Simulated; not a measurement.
C3H10BN can be A, `CBN(C)C`, or B, `CBC(C)N`.

Gas-phase electronic energies from the program, PBE0-D4/def2-TZVP geometries. CCSD(T)/CBS is the MP2 limit (def2-TZVPP, def2-QZVPP) plus CCSD(T) − MP2 in def2-TZVPP, frozen cores. Functionals use def2-TZVPP. B3LYP here is the variant with VWN-RPA as its local correlation; programs differ in this. One conformer a species, not always the lowest.

Task: Which isomer does CCSD(T)/CBS put lower? Give the gap. (An estimate is asked.)

Result: The calculation gave: A, by 28.4 kcal/mol.

Task: Give E(B) − E(A) in kcal/mol with B3LYP-D4, HF/def2-TZVPP, B3LYP, PBE-D4, B2PLYP, r2SCAN-D4, PBE0-D4. (An estimate is asked.)

Result: The calculation gave: B3LYP-D4 29.7, HF/def2-TZVPP 27.7, B3LYP 29.8, PBE-D4 29.1, B2PLYP 29.7, r2SCAN-D4 28.6, PBE0-D4 28.5. None reverses the order clearly.

Largest T1 diagnostic: 0.012.

In def2-TZVPP, CCSD(T) changes the Hartree–Fock value by +1.5 kcal/mol (the triples alone add +0.5 kcal/mol) and MP2 changes it by +1.5 kcal/mol.

Wall-clock times of runs on species here: CCSD(T)/def2-TZVPP single point (2 runs), 10 s to 15 min each. They ran on 2 to 4 threads of Arm Neoverse V1 (where recorded), plus one NVIDIA H100 GPU for one of the runs. Some shared hosts and GPUs; development build.
